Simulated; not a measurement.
Species: the hassium ion Hs16.5+. Configuration: [Xe] 4f14 5d10 5f6 6s1.5 6p6 (fractional occupations, a model configuration).

Calculated with a radial shooting solver on a logarithmic mesh with Libxc functionals: Dirac Kohn-Sham, BLYP, spin-unpolarised, spherical densities, point nucleus; open shells fill j = l - 1/2 first.

Energy parts (Ry):
total: -85745.2306
kinetic: 119875.8449
electron-nucleus: -232765.6533
Hartree: 28426.0806
exchange-correlation: -1281.5029

Orbitals (lengths in bohr, moments of r in powers of bohr; r(max) is where P^2 peaks):
1s1/2: occ. 2; eigenvalue (Ry) -12852.98; r(max) 0.005743; <r> 0.01044; <r^2> 0.0001581; small-component weight 1.90e-01
2s1/2: occ. 2; eigenvalue (Ry) -2587.374; r(max) 0.03694; <r> 0.04296; <r^2> 0.002267; small-component weight 4.63e-02
2p1/2: occ. 2; eigenvalue (Ry) -2504.385; r(max) 0.02477; <r> 0.03382; <r^2> 0.001494; small-component weight 4.65e-02
2p3/2: occ. 4; eigenvalue (Ry) -1852.641; r(max) 0.03612; <r> 0.04655; <r^2> 0.002648; small-component weight 3.59e-02
3s1/2: occ. 2; eigenvalue (Ry) -705.3710; r(max) 0.1060; <r> 0.1134; <r^2> 0.01492; small-component weight 1.62e-02
3p1/2: occ. 2; eigenvalue (Ry) -668.4988; r(max) 0.09702; <r> 0.1055; <r^2> 0.01317; small-component weight 1.61e-02
3p3/2: occ. 4; eigenvalue (Ry) -512.1219; r(max) 0.1191; <r> 0.1282; <r^2> 0.01916; small-component weight 1.30e-02
3d3/2: occ. 4; eigenvalue (Ry) -459.2392; r(max) 0.09033; <r> 0.1095; <r^2> 0.01409; small-component weight 1.29e-02
3d5/2: occ. 6; eigenvalue (Ry) -431.4497; r(max) 0.09581; <r> 0.1158; <r^2> 0.01562; small-component weight 1.22e-02
4s1/2: occ. 2; eigenvalue (Ry) -216.0946; r(max) 0.2347; <r> 0.2436; <r^2> 0.06726; small-component weight 6.25e-03
4p1/2: occ. 2; eigenvalue (Ry) -198.9257; r(max) 0.2297; <r> 0.2400; <r^2> 0.06585; small-component weight 6.13e-03
4p3/2: occ. 4; eigenvalue (Ry) -154.9063; r(max) 0.2704; <r> 0.2819; <r^2> 0.09030; small-component weight 4.93e-03
4d3/2: occ. 4; eigenvalue (Ry) -129.5076; r(max) 0.2564; <r> 0.2736; <r^2> 0.08625; small-component weight 4.70e-03
4d5/2: occ. 6; eigenvalue (Ry) -122.1550; r(max) 0.2670; <r> 0.2849; <r^2> 0.09329; small-component weight 4.45e-03
4f5/2: occ. 6; eigenvalue (Ry) -88.81481; r(max) 0.2193; <r> 0.2645; <r^2> 0.08083; small-component weight 4.10e-03
4f7/2: occ. 8; eigenvalue (Ry) -86.67787; r(max) 0.2238; <r> 0.2698; <r^2> 0.08394; small-component weight 4.00e-03
5s1/2: occ. 2; eigenvalue (Ry) -72.99890; r(max) 0.4687; <r> 0.4822; <r^2> 0.2600; small-component weight 2.35e-03
5p1/2: occ. 2; eigenvalue (Ry) -65.57015; r(max) 0.4751; <r> 0.4919; <r^2> 0.2718; small-component weight 2.24e-03
5p3/2: occ. 4; eigenvalue (Ry) -52.93421; r(max) 0.5504; <r> 0.5700; <r^2> 0.3640; small-component weight 1.78e-03
5d3/2: occ. 4; eigenvalue (Ry) -42.33306; r(max) 0.5695; <r> 0.6001; <r^2> 0.4067; small-component weight 1.58e-03
5d5/2: occ. 6; eigenvalue (Ry) -40.42158; r(max) 0.5904; <r> 0.6222; <r^2> 0.4368; small-component weight 1.49e-03
5f5/2: occ. 6; eigenvalue (Ry) -27.74089; r(max) 0.6300; <r> 0.6929; <r^2> 0.5489; small-component weight 1.15e-03
5f7/2: occ. 0; eigenvalue (Ry) -27.30221; r(max) 0.6403; <r> 0.7040; <r^2> 0.5663; small-component weight 1.12e-03
6s1/2: occ. 1.5; eigenvalue (Ry) -30.27507; r(max) 0.8973; <r> 0.9180; <r^2> 0.9341; small-component weight 8.47e-04
6p1/2: occ. 2; eigenvalue (Ry) -27.33590; r(max) 0.9345; <r> 0.9603; <r^2> 1.024; small-component weight 7.80e-04
6p3/2: occ. 4; eigenvalue (Ry) -23.67345; r(max) 1.070; <r> 1.093; <r^2> 1.324; small-component weight 6.37e-04

The highest occupied level is 6p3/2 at -322.09 eV. The configuration is held as typed, so some empty levels lie below it. Summed over all electrons, <r^2> = 21.80 bohr^2, which gives a Langevin (diamagnetic) susceptibility term of -17.3 x 10^-6 cm^3/mol. The density falls to 0.001 e/bohr^3 at r = 2.20 bohr.

Run time: the run behind this took 0.27 s (wall time) on one thread (processor not recorded).
